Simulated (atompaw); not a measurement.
Plane-wave convergence, PAW (atompaw) potential for Hf

* Element: Hf
* Generator: atompaw 4.2.0.5
* Type: PAW
* Functional: LDA (PW92)
* Relativity: scalar-relativistic
* Frozen core: [Kr] 4d10 4f14 5s2
* Valence charge: 10
* Reference configuration: 5p6 5d2 6s1 6p1
* Partial waves: 6s (bound): rc 3.00 bohr; 6s channel at 0.55 Ry: rc 3.00 bohr; 5p (bound): rc 1.80 bohr; 6p (bound): rc 3.00 bohr; 5d (bound): rc 3.00 bohr; 5d channel at 7.17 Ry: rc 3.00 bohr
* Local potential: bessel scheme, radius 2.75 bohr
* Core correction: smooth core density matched at 1.60 bohr
* Augmentation charge: besselshape compensation charge, radius 2.70 bohr; PAW radius 3.00 bohr; waves and projectors: custom polynom vanderbiltortho

The pseudo-atom Hamiltonian at the reference potential is diagonalised in spherical Bessel functions j_l(qr) that vanish at 20 bohr, with q² up to the cutoff. All-electron valence levels (Ry): 6s -0.4551, 5p -2.7336, 6p -0.1585, 5d -0.3005.

Q: How do the lowest levels (Ry) of each channel move with the cutoff, and are there ghosts?

A:

```json
{"cutoff (Ry)": "8", "s #1": "-0.4550", "s #2": "-0.0310", "p #1": "-1.7810", "p #2": "-0.1583", "p #3": "0.0240", "d #1": "-0.2954", "f #1": "0.0862", "f #2": "0.1954", "Σ f·Δε (mRy)": "5726.5"}
{"cutoff (Ry)": "10", "s #1": "-0.4550", "s #2": "-0.0310", "p #1": "-2.3545", "p #2": "-0.1583", "p #3": "0.0240", "d #1": "-0.2998", "f #1": "0.0862", "f #2": "0.1954", "Σ f·Δε (mRy)": "2276.6"}
{"cutoff (Ry)": "12", "s #1": "-0.4551", "s #2": "-0.0310", "p #1": "-2.5906", "p #2": "-0.1584", "p #3": "0.0240", "d #1": "-0.2999", "f #1": "0.0862", "f #2": "0.1954", "Σ f·Δε (mRy)": "859.6"}
{"cutoff (Ry)": "15", "s #1": "-0.4551", "s #2": "-0.0310", "p #1": "-2.7066", "p #2": "-0.1584", "p #3": "0.0240", "d #1": "-0.3001", "f #1": "0.0862", "f #2": "0.1954", "Σ f·Δε (mRy)": "163.1"}
{"cutoff (Ry)": "18", "s #1": "-0.4551", "s #2": "-0.0310", "p #1": "-2.7266", "p #2": "-0.1584", "p #3": "0.0240", "d #1": "-0.3005", "f #1": "0.0862", "f #2": "0.1954", "Σ f·Δε (mRy)": "42.3"}
{"cutoff (Ry)": "21", "s #1": "-0.4551", "s #2": "-0.0310", "p #1": "-2.7319", "p #2": "-0.1584", "p #3": "0.0240", "d #1": "-0.3005", "f #1": "0.0862", "f #2": "0.1954", "Σ f·Δε (mRy)": "10.8"}
{"cutoff (Ry)": "30", "s #1": "-0.4551", "s #2": "-0.0310", "p #1": "-2.7328", "p #2": "-0.1585", "p #3": "0.0240", "d #1": "-0.3005", "f #1": "0.0862", "f #2": "0.1954", "Σ f·Δε (mRy)": "4.9"}
{"cutoff (Ry)": "35", "s #1": "-0.4551", "s #2": "-0.0310", "p #1": "-2.7333", "p #2": "-0.1585", "p #3": "0.0240", "d #1": "-0.3005", "f #1": "0.0862", "f #2": "0.1954", "Σ f·Δε (mRy)": "1.9"}
{"cutoff (Ry)": "40", "s #1": "-0.4551", "s #2": "-0.0310", "p #1": "-2.7335", "p #2": "-0.1585", "p #3": "0.0240", "d #1": "-0.3005", "f #1": "0.0862", "f #2": "0.1954", "Σ f·Δε (mRy)": "0.7"}
{"cutoff (Ry)": "45", "s #1": "-0.4551", "s #2": "-0.0310", "p #1": "-2.7336", "p #2": "-0.1585", "p #3": "0.0240", "d #1": "-0.3005", "f #1": "0.0862", "f #2": "0.1954", "Σ f·Δε (mRy)": "0.2"}
{"cutoff (Ry)": "50", "s #1": "-0.4551", "s #2": "-0.0310", "p #1": "-2.7336", "p #2": "-0.1585", "p #3": "0.0240", "d #1": "-0.3005", "f #1": "0.0862", "f #2": "0.1954", "Σ f·Δε (mRy)": "0.2"}
{"cutoff (Ry)": "400", "s #1": "-0.4551", "s #2": "-0.0310", "p #1": "-2.7336", "p #2": "-0.1585", "p #3": "0.0240", "d #1": "-0.3005", "f #1": "0.0862", "f #2": "0.1954", "Σ f·Δε (mRy)": "0.0"}
```

Result: no extra level below or beside the all-electron valence levels (s, p, d, f tested); 10 mRy is reached at 25 Ry and 1 mRy at 40 Ry.

Time and hardware: the atompaw run behind this needed 9.9 s of wall time on one thread (processor not recorded).
